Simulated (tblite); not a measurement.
C4H7NSi.
SMILES with atom numbers: `[CH3:1]/[CH:2]=[CH:3]/[SiH2:4][C:5]#[N:6]` (hydrogens: H7, H8, H9 on C1; H10 on C2; H11 on C3; H12, H13 on Si4)

A start from a force field or distance geometry was refined with GFN2-xTB geometry optimisation, gas phase (tblite). Values at the start:

```
  coordinate    start
       C1–C2  1.470 Å
       C1–H7  1.115 Å
       C2=C3  1.350 Å
      C2–H10  1.077 Å
      C3–Si4  1.849 Å
      C3–H11  1.092 Å
      Si4–C5  1.826 Å
     Si4–H12  1.454 Å
       C5≡N6  1.165 Å
    C1–C2–C3   116.8°
   C2–C3–Si4   120.1°
   C3–Si4–C5   107.7°
   Si4–C5–N6   178.7°
C2–C3–Si4–C5      99°
```

Q: How do these coordinates change at the GFN2-xTB level?

A: 
| coordinate | GFN2-xTB (Å or °) | change |
| --- | --- | --- |
| Si4–C5 | 1.871 | +0.045 |
| C3–Si4 | 1.875 | +0.026 |
| C1–H7 | 1.090 | -0.025 |
| C2=C3 | 1.328 | -0.022 |
| C1–C2 | 1.490 | +0.020 |
| C5≡N6 | 1.146 | -0.019 |
| Si4–H12 | 1.464 | +0.010 |
| C3–H11 | 1.085 | -0.007 |
| C2–H10 | 1.083 | +0.006 |
| C1–C2–C3 | 125.0 | +8.2 |
| C2–C3–Si4 | 124.8 | +4.7 |
| C3–Si4–C5 | 106.5 | -1.2 |
| Si4–C5–N6 | 179.5 | +0.8 |
| C2–C3–Si4–C5 | 112 | +13 |

The energy falls by 0.298 eV over 73 L-BFGS steps, the largest force on an atom goes from 3.28 to 0.009 eV/Å, and the atoms move by 0.205 Å rms after alignment. The bond that changes most is Si4–C5 (SiH2 silicon to cyano carbon), which lengthens by 0.045 Å. Bonds longer at the end by more than 0.005 Å: 5 of 12; shorter: 6. Among the dihedrals that turn most is H8–C1–C2–C3, from 146° to 118°. Rotational constants go from 6335, 1317, 1161 to 6605, 1234, 1096 MHz.

Time: 0.59 s. Hardware: an Arm Neoverse N1 with one thread, shared host.

Its GFN2-xTB frequencies are all real (lowest 31 cm⁻¹). One conformer, not necessarily the lowest.

These are computed values.
